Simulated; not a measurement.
Reactions of C₂HClF₂Zr (`C#[C][Zr]([F])([F])[Cl]`).

Calculated with an electronic-structure code (gas phase, PBE0-D4/def2-TZVP geometries, no zero-point term in ΔE). CCSD(T)/CBS is the MP2 limit (def2-TZVPP, def2-QZVPP) plus CCSD(T) − MP2 in def2-TZVPP, frozen cores. This one scheme is used for every species. Functionals use def2-TZVPP. Elements past krypton have def2 core potentials. For Se, Zr outer-core shells are correlated without core-valence functions, which leaves a few kJ/mol of doubt a bond. Scalar relativity is left out up to krypton. Each species was taken in one conformer, which may not be the lowest. Close contacts that the SMILES don't draw, and that count in the energies: H···Zr 2.72 Å in `C[Se][Zr]([F])([F])[Cl]`; H···Zr 2.61 Å in `C[S][Zr]([F])([F])[Cl]`.

```
                                                                                          reaction  PBE-D4 (kJ/mol)
`C#[C][Zr]([F])([F])[Cl]` + `O[SiH2]O[SiH](F)F` → `C#[C][Zr]([OH])([F])[Cl]` + `F[SiH2]O[SiH](F)F`                6
                          `C#[C][Zr]([F])([F])[Cl]` + `C[SeH]` → `C[Se][Zr]([F])([F])[Cl]` + `C#C`              -70
                                `C#[C][Zr]([F])([F])[Cl]` + H₂O → `[OH][Zr]([F])([F])[Cl]` + `C#C`             -104
                                 `C#[C][Zr]([F])([F])[Cl]` + H–F → `[F][Zr]([F])([F])[Cl]` + `C#C`             -150
                                `C#[C][Zr]([F])([F])[Cl]` + HCl → `C#[C][Zr]([F])([Cl])[Cl]` + H–F               21
                              `C#[C][Zr]([F])([F])[Cl]` + `C#C` → `C#[C][Zr]([F])([F])[C]#C` + HCl              132
                                  `C#[C][Zr]([F])([F])[Cl]` + H–F → `C#[C][Zr]([F])([F])[F]` + HCl              -22
                                `C#[C][Zr]([F])([F])[Cl]` + H₂O → `C#[C][Zr]([OH])([F])[Cl]` + H–F               45
                              `C#[C][Zr]([F])([F])[Cl]` + H₂Se → `[F][Zr]([F])([Cl])[SeH]` + `C#C`              -70
                       `C#[C][Zr]([F])([F])[Cl]` + `CCCCSC` → `C[S][Zr]([F])([F])[Cl]` + `C#CCCCC`              -89
```

Give the CCSD(T)/CBS values in the same order. (Estimate.)

The calculation gave: -6, -74, -107, -144, 13, 134, -14, 36, -73, -85 kJ/mol.

Largest T1 diagnostic: 0.017, for `C#[C][Zr]([F])([F])[F]`.

Wall-clock times of runs on species here (2 to 18 atoms): CCSD(T)/def2-QZVPP single point (5 runs), 0.75 to 10 s each on 2 threads; PBE0-D4/def2-TZVPP single point (20 runs), 0.15 to 6.5 s each on 2 to 4 threads, plus one NVIDIA H100 GPU for 4 of the runs; PBE0-D4/def2-TZVP relaxation (20 runs), 0.65 to 96 s each on 2 to 4 threads, plus one NVIDIA H100 GPU for 4 of the runs; PBE0-D4/def2-TZVP vibrational analysis (18 runs), 0.8 s to 3.3 min each on 2 to 4 threads, plus one NVIDIA H100 GPU for 3 of the runs. They ran on various AMD EPYC, Arm Neoverse and Intel Xeon processors (where recorded). Some hosts and some GPUs were shared, so the times are rough. The program was a development build.
